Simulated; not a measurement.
Kinetic energies: the exact non-interacting value of the Kohn-Sham orbitals and orbital-free approximations, as 100 (|E| - |E exact|)/|E exact|, negative where the magnitude is too small. Species: Yb [Xe] 4f14 6s2; Mc [Rn] 5f14 6d10 7s2 7p3; Si4+ [Ne]; Ca2+ [Ar]; At6+ [Xe] 4f14 5d10 6s1. All-electron calculation, non-relativistic Kohn-Sham, exchange-only LDA, spin-polarised, spherical densities, point nucleus. Program: a radial shooting solver on a logarithmic mesh with Libxc functionals. Every spin shell is full or empty, so the densities are truly spherical. Functionals are evaluated on that one density, not self-consistently.

| functional | Yb | Mc | Si4+ | Ca2+ | At6+ |
|---|---|---|---|---|---|
| exact (hartree) | 13380.9 | 43563.9 | 283.532 | 673.550 | 21245.3 |
| Thomas-Fermi | -4.89 | -4.10 | -7.52 | -6.95 | -4.52 |
| TF + vW | +32.16 | +27.20 | +56.60 | +49.70 | +30.17 |
| TF + vW/9 | -0.78 | -0.63 | -0.39 | -0.65 | -0.66 |
| TF + vW/5 | +2.52 | +2.16 | +5.30 | +4.38 | +2.42 |
| APBEK | -0.03 | +0.04 | +0.35 | +0.19 | +0.06 |
| revAPBEK | +0.12 | +0.16 | +0.75 | +0.50 | +0.19 |
| Thakkar | -0.81 | -0.88 | +0.07 | -0.21 | -0.79 |
| Pearson | -0.95 | -0.74 | -1.68 | -1.41 | -0.81 |
| PG1 | +13.00 | +10.78 | +26.99 | +22.43 | +12.13 |
| DePristo-Kress | -0.26 | -0.21 | +0.20 | +0.02 | -0.19 |
| Ernzerhof | -0.55 | -0.45 | +0.43 | -0.12 | -0.46 |

Time and hardware: 5 timed runs behind this took 0.1 to 0.39 s of wall time each (median 0.29 s), on one thread (processor not recorded).
